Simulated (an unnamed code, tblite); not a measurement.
Cost and result up the ladder for WCp2(C2H2) (C12H12W) (25 atoms). The state is a singlet with charge 0. Geometry: PBE-D4/def2-SVP.

Cartesian coordinates in Å:
```
W -0.120 -0.024 0.080
C 2.156 -0.080 0.215
C 1.671 -1.410 0.524
C 0.964 -1.300 1.764
C 0.973 0.061 2.187
C 1.685 0.846 1.225
H 2.814 0.175 -0.620
H 1.909 -2.338 -0.008
H 0.440 -2.117 2.272
H 0.456 0.453 3.070
H 1.936 1.909 1.310
C 0.534 0.622 -2.007
C -0.273 1.692 -1.455
C -1.602 1.172 -1.338
C -1.610 -0.189 -1.762
C -0.286 -0.564 -2.157
H 1.580 0.710 -2.309
H 0.037 2.729 -1.287
H -2.461 1.711 -0.923
H -2.475 -0.859 -1.724
H 0.012 -1.516 -2.609
C -1.801 -0.989 1.006
C -1.795 0.261 1.395
H -2.381 -1.918 1.126
H -2.365 0.964 2.022
```

The unnamed code on 2 threads of AMD EPYC 7R13 on a shared host and a share (18 GiB) of an NVIDIA H100 80GB HBM3; xTB runs through tblite. Times are rough, summed over both states, and most runs start from the orbitals of an earlier one. ωB97X-V/def2-TZVP serves as the yardstick here, not as an exact answer. The other state is a doublet.

In the def2 sets W takes a core potential; there is no spin–orbit coupling. The xTB rows come from tblite. Single mean-field runs in def2-TZVP are fitted with def2-universal-jkfit.

Raw xTB energies of ions are shifted by several eV.

```
                             level  functions  vertical IE (eV)  difference from ωB97X-V/def2-TZVP (eV)
r2SCANh-D4/def2-TZVP (with forces)        484              5.80                                   -0.02
                          GFN1-xTB         81             12.17                                    6.35
                 ωB97X-V/def2-TZVP        484              5.83                                    0.00
              r2SCAN0-D4/def2-TZVP        484              5.77                                   -0.05
                 PBE0-D4/def2-TZVP        484              5.87                                    0.04
                  PBE-D4/def2-TZVP        484              5.98                                    0.16
                          GFN2-xTB         69             10.21                                    4.39
 r2SCAN-D4/def2-TZVP (with forces)        484              5.83                                    0.00
```

(1) Estimate how long each takes.

Answers

(1) PBE-D4/def2-TZVP 5.3 s; PBE0-D4/def2-TZVP 6.3 s; r2SCANh-D4/def2-TZVP (with forces) 8.1 s; r2SCAN-D4/def2-TZVP (with forces) 8.1 s; r2SCAN0-D4/def2-TZVP 8.2 s; ωB97X-V/def2-TZVP 11 s. On shared hardware such times vary by a factor of up to 3.
